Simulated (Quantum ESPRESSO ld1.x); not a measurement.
One sound ld1.x (Quantum ESPRESSO 7.5) input for the cadmium ion Cd3+ gives E = -5588.60 hartree in 26 iterations:

```
 &input
    zed=48.0,
    iswitch=1,
    rel=2,
    dft='PZ',
    config='[Kr] 4d9',
    lsmall=.true.,
    prefix='ld1',
    max_out_wfc=37,
    file_charge='ld1.rho',
 /
```

Changed or added lines, one case at a time, and what came of them:

- dft='HSE': silently wrong. The run ends normally but computes no exact exchange: ld1.x 7.5 accepts the name and uses a semilocal functional in its place (index line 1 4 12 4 0 0 0). The numbers are not those of the hybrid.
- atom='Cd': harmless. atom and zed name the same element, and the result equals that of the sound run.
- config='[Kr] 4d9 5p3': ran as typed. The string holds 48 electrons for Z = 48, so the species has charge 0 and is not the one meant. The run is valid for that other species.
- iswitch=7: refused. The program stops in ld1_readin with "wrong iswitch": iswitch takes 1 to 4.
- config='[Kr] 4d9 5s3': refused. The program stops in el_config with "wrong occupancy:3": an s shell holds at most 2 electrons.
- config='[Kr] 4d9 1s1': refused. The program stops in el_config with "occupation wrong": the bracketed core already holds 1s.
- zed=118.0: refused. The program stops in ld1_readin with "wrong nuclear charge zed: 118.00": zed must lie above 0 and at most 103.
